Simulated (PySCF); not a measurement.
# UHF on Po²⁺ (polonium, charge +2)

Configuration: [Xe] 4f14 5d10 6s2 6p2, high-spin 3P determinant. Calculation: PySCF 2.14, in cc-pVTZ-PP with ECP60MDF; a scalar-relativistic core potential.

```json
{
 "Total energy": "-235.815313 hartree",
 "One-electron energy": "-396.6451 hartree",
 "Hartree (Coulomb) energy": "177.5699 hartree",
 "Exchange energy": "-16.7401 hartree",
 "⟨S²⟩": "2.0068",
 "⟨L²⟩": "2.015",
 "Sum of ⟨r⟩": "28.17 bohr",
 "Sum of ⟨r²⟩": "46.22 bohr²",
 "Traceless quadrupole moment −½Σ⟨3z² − r²⟩ along its main axis": "2.88 e·bohr²",
 "Time after the integrals": "0.15 s of wall time on 1 thread of Neoverse-V1 (shared host)"
}
```

```
shell  electrons  mean orbital energy (hartree)  spread (hartree)  rms radius, mean of both spins (bohr)
 5s α          1                       -7.92116                 0                                  0.875
 5s β          1                       -7.90577                 0                                  0.875
 5p α          3                       -5.35610           0.00901                                  0.990
 5p β          3                       -5.34380           0.02754                                  0.990
 5d α          5                       -2.24207           0.01910                                   1.25
 5d β          5                       -2.22710           0.03272                                   1.25
 6s α          1                       -1.48821                 0                                   2.14
 6s β          1                       -1.31930                 0                                   2.14
 6p α          2                       -0.95271                 0                                   2.65
```

Energies and moments cover only the electrons outside the core potential. Spin-orbit coupling is strong in this species (close to jj coupling), so the high-spin LS determinant is a model state, not a physical level.
